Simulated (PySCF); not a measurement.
Structure problem from calculated spectra and properties.

Formula: C2H9GeN.

* 1H NMR: chemical shifts (computed TMS as zero) by class: 4.75 (3 H), 2.82 (2 H), 1.06 (3 H), -0.59 (1 H) ppm [GIAO B3LYP/pcSseg-1 (pcSseg-2 on Ge)]
* 13C NMR: chemical shifts (computed TMS as zero) by class: 45.0 (1 C), 23.4 (1 C) ppm [GIAO B3LYP/pcSseg-1 (pcSseg-2 on Ge)]
* Rotational structure: rotational constants A, B, C: 15.996, 1.788, 1.762 GHz [PBE0-D3(BJ)/def2-SVP]
* XPS: C1s 290.4, C1s 291.5, N1s 404.0 eV [ΔSCF SCAN, pcX-2 on the ionised atom, pcseg-1 elsewhere, spin-free X2C]
* UV, first state: lowest singlet excitation: 5.58 eV (222 nm, f = 0.006) [TDDFT CAM-B3LYP/def2-SVPD]
* Polarisability: 66.5 au [CAM-B3LYP/def2-SVPD]

Electronic properties: PySCF, gas phase, density fitting. Levels stand in brackets. Isolated species at its PBE0-D3(BJ)/def2-SVP geometry (one conformer only). Relativistic effects, spin–orbit coupling among them, are left out (core-ionisation runs apart) although an element past zinc is present. Each NMR value is the plain mean over a class of atoms that symmetry, rotation or inversion makes alike.

Question: Propose a structure and show how it fits.

Answer: 2 carbons fall into 2 classes; from least to most shielded: carbon bonded to C, N and 2 H (45.0 ppm), carbon bonded to C and 3 H (23.4 ppm). Hydrogen classes from least to most shielded: 3 H on a germanium bonded to N and 3 H (4.75 ppm), 2 H on a carbon bonded to C, N and 2 H (2.82 ppm, a mean of values up to 0.8 ppm apart in this geometry), 3 H on a carbon bonded to C and 3 H (1.06 ppm), 1 H on a nitrogen bonded to C, Ge and H (-0.59 ppm). The core levels belong to: C1s 290.4 eV, carbon bonded to C and 3 H; C1s 291.5 eV, carbon bonded to C, N and 2 H; N1s 404.0 eV, nitrogen bonded to C, Ge and H. No core level of Ge was computed. The optimised geometry has point group C1 and is an asymmetric top. Structure: `[GeH3][NH]CC` (GeH3(NHEt)). Computed isomers that give other values at the same levels: `C[N](C)[GeH3]` (core binding energies: C1s 291.4 (×2), N1s 404.1 eV); `[H][Ge]([H])([H])[N](C)C` (13C chemical shifts (computed TMS as zero) by class: 43.6 (2 C) ppm); `[H][Ge]([H])([CH3])[NH]C` (13C chemical shifts (computed TMS as zero) by class: 35.7 (1 C), -4.0 (1 C) ppm). The assignments are read from this structure; whether some other isomer fits the data as well wasn't checked. NMR values of atoms bound to Ge lack the spin–orbit term that these neighbours bring.

Run times: 7 timed runs behind this (inputs of 13 atoms) took 12 to 51 s of wall time each (median 28 s), on one thread of various AMD EPYC, Arm Neoverse and Intel Xeon processors. Among them: B3LYP/pcSseg-1 Ge:pcSseg-2 NMR shielding (3 runs), 14 to 43 s each; PBE0-D3(BJ)/def2-SVP geometry optimisation, 33 s; TDDFT CAM-B3LYP/def2-SVPD, 51 s. The times give a sense of scale, and aren't a controlled comparison. The hosts were shared with other jobs.
